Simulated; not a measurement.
The phosphorus ion P+, 14 electrons, occupied as [Ne] 3s2 3p2.

Method: scalar-relativistic Kohn-Sham, r2SCAN, spin-polarised, spherical densities, finite nucleus; open shells are filled with parallel spins first; meta-GGA in the generalised Kohn-Sham scheme; Fermi nuclear charge, rms radius 3.1889 fm; computed with a radial shooting solver on a logarithmic mesh with Libxc functionals.

Energy parts (eV):
| part | energy |
|---|---|
| total | -9298.360 |
| kinetic | 9328.571 |
| electron-nucleus | -22035.989 |
| Hartree | 4032.151 |
| exchange-correlation | -623.094 |

Orbitals (lengths in bohr, moments of r in powers of bohr; <r^-3> diverges for s and p1/2):
orbital,occ.,eigenvalue (eV),<r>,<r^-3>
1s up,1,-2107.334,0.1036,-
1s down,1,-2106.994,0.1036,-
2s up,1,-188.9872,0.5173,-
2s down,1,-188.7693,0.5174,-
2p up,3,-137.5977,0.4841,63.58
2p down,3,-137.1839,0.4841,63.44
3s up,1,-24.9409,1.829,-
3s down,1,-21.9679,1.836,-
3p up,2,-15.3205,2.110,4.531
3p down,0,-12.4969,2.131,4.491

The highest occupied level is 3p up at -15.320 eV. The electron density at the nucleus is 2392 e/bohr^3 (large components only). The spin density at the nucleus is -0.0639 e/bohr^3 (1s -0.2319, 2s 0.2361, 3s -0.0681).

Cost: the calculation behind this took 0.18 s (wall time) on one thread (processor not recorded).
